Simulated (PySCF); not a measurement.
## Orbital levels and atomic charges

System: C26H14N4 (N-doped PAH), SMILES c1ccc2c(c1)cnc1c3ccnnc3c3c4ccncc4c4ccccc4c3c21.

Cartesian coordinates (Å):
```
  1 C     4.664    1.076    1.257
  2 C     3.439    1.679    1.570
  3 C     2.257    1.136    1.142
  4 C     2.248   -0.041    0.369
  5 C     3.482   -0.705    0.152
  6 C     4.684   -0.113    0.581
  7 C     3.448   -1.992   -0.447
  8 N     2.354   -2.642   -0.680
  9 C     1.171   -2.018   -0.488
 10 C    -0.020   -2.795   -0.660
 11 C     0.008   -4.133   -1.057
 12 C    -1.196   -4.809   -1.082
 13 N    -2.347   -4.223   -0.767
 14 N    -2.388   -2.988   -0.420
 15 C    -1.283   -2.234   -0.340
 16 C    -1.389   -0.823   -0.059
 17 C    -2.625   -0.175    0.317
 18 C    -3.762   -0.881    0.740
 19 C    -4.860   -0.186    1.191
 20 N    -4.905    1.140    1.287
 21 C    -3.855    1.816    0.891
 22 C    -2.688    1.237    0.369
 23 C    -1.595    2.023   -0.147
 24 C    -1.720    3.388   -0.439
 25 C    -0.679    4.091   -0.996
 26 C     0.505    3.436   -1.328
 27 C     0.650    2.100   -1.050
 28 C    -0.370    1.377   -0.411
 29 C    -0.238   -0.042   -0.165
 30 C     1.057   -0.673   -0.117
 31 H     5.585    1.539    1.577
 32 H     3.428    2.582    2.162
 33 H     1.322    1.599    1.417
 34 H     5.613   -0.626    0.381
 35 H     4.374   -2.504   -0.676
 36 H     0.946   -4.596   -1.318
 37 H    -1.270   -5.850   -1.363
 38 H    -3.766   -1.956    0.714
 39 H    -5.754   -0.705    1.511
 40 H    -3.935    2.889    1.010
 41 H    -2.655    3.893   -0.255
 42 H    -0.788    5.145   -1.205
 43 H     1.302    3.974   -1.820
 44 H     1.553    1.591   -1.351
```

Method: BHandHLYP/6-31G*, gas phase, PySCF, fitting set def2-universal-JFIT up to Ne and JKFIT beyond, grid level 1.

(1) Give the orbital energies near the gap.

(2) Give the partial charges of the non-hydrogen atoms.

## Answers

(1) 
```csv
orbital,eV
HOMO-4,-8.37
HOMO-3,-7.76
HOMO-2,-7.39
HOMO-1,-7.12
HOMO,-6.87
LUMO,-1.25
LUMO+1,-0.86
LUMO+2,-0.42
LUMO+3,0.02
```

(2) 
```csv
atom,Mulliken,IAO,Hirshfeld
C1,-0.16,-0.14,-0.04
C2,-0.16,-0.12,-0.03
C3,-0.18,-0.13,-0.04
C4,0.05,0.01,0.02
C5,0.05,-0.04,0.00
C6,-0.20,-0.13,-0.04
C7,0.01,0.03,0.04
N8,-0.48,-0.30,-0.17
C9,0.17,0.12,0.05
C10,0.09,-0.01,0.01
C11,-0.17,-0.12,-0.02
C12,-0.01,-0.03,0.01
N13,-0.22,-0.15,-0.12
N14,-0.36,-0.17,-0.08
C15,0.20,0.10,0.05
C16,0.06,-0.01,0.00
C17,0.07,0.02,0.01
C18,-0.20,-0.17,-0.05
C19,0.00,0.00,0.02
N20,-0.41,-0.29,-0.19
C21,-0.03,0.01,0.02
C22,0.01,-0.04,-0.01
C23,0.05,0.01,0.01
C24,-0.20,-0.14,-0.05
C25,-0.16,-0.13,-0.04
C26,-0.16,-0.14,-0.05
C27,-0.20,-0.13,-0.04
C28,0.00,-0.02,0.00
C29,-0.02,0.01,0.01
C30,0.00,-0.03,0.00
```

Cost: the PySCF run behind this (44 atoms in its input) took 4.9 min of wall time on 2 threads of Intel Xeon Platinum 8375C, with a peak memory of 1.6 GiB. The host was shared with other jobs.
